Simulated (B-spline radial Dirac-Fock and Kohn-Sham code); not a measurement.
Ac: photoemission with Al Kα (taken as 1486.9 eV) photons

System: the free actinium atom, [Rn] 6d1 7s2.

The computed values come from a radial atomic solver: Dirac-Hartree-Slater photoionisation with all multipoles and Dirac-Fock thresholds. The asymmetry parameter β is from the dipole term alone. Kinetic energies are from the vacuum level. Open shells are spread statistically over j, without multiplet splitting.

```csv
subshell,electrons,binding (eV),kinetic (eV),σ (kb),β
N1 (4s),2,1283.4,203.5,27.9,1.57
N2 (4p1/2),2,1128.4,358.5,26.0,0.73
N3 (4p3/2),4,937.2,549.7,104,0.95
N4 (4d3/2),4,688.1,798.8,148,0.75
N5 (4d5/2),6,652.6,834.3,222,1.01
N6 (4f5/2),6,323.9,1163.0,236,0.96
N7 (4f7/2),8,315.3,1171.6,301,0.97
O1 (5s),2,286.0,1200.9,9.61,1.72
O2 (5p1/2),2,225.5,1261.4,8.94,1.45
O3 (5p3/2),4,183.0,1303.9,27.2,1.38
O4 (5d3/2),4,91.63,1395.3,27.5,1.13
O5 (5d5/2),6,85.42,1401.5,40.0,1.30
P1 (6s),2,48.07,1438.8,2.05,1.74
P2 (6p1/2),2,29.22,1457.7,1.65,1.52
P3 (6p3/2),4,22.20,1464.7,4.46,1.43
P4 (6d3/2),0.4,4.39,1482.5,0.220,1.17
P5 (6d5/2),0.6,4.20,1482.7,0.304,1.32
Q1 (7s),2,4.93,1482.0,0.266,1.75
```

Branching ratios of the spin-orbit partners (statistical value in brackets): 4p 4.01 (2.00), 4d 1.50 (1.50), 4f 1.27 (1.33), 5p 3.04 (2.00), 5d 1.46 (1.50), 6p 2.71 (2.00), 6d 1.38 (1.50).
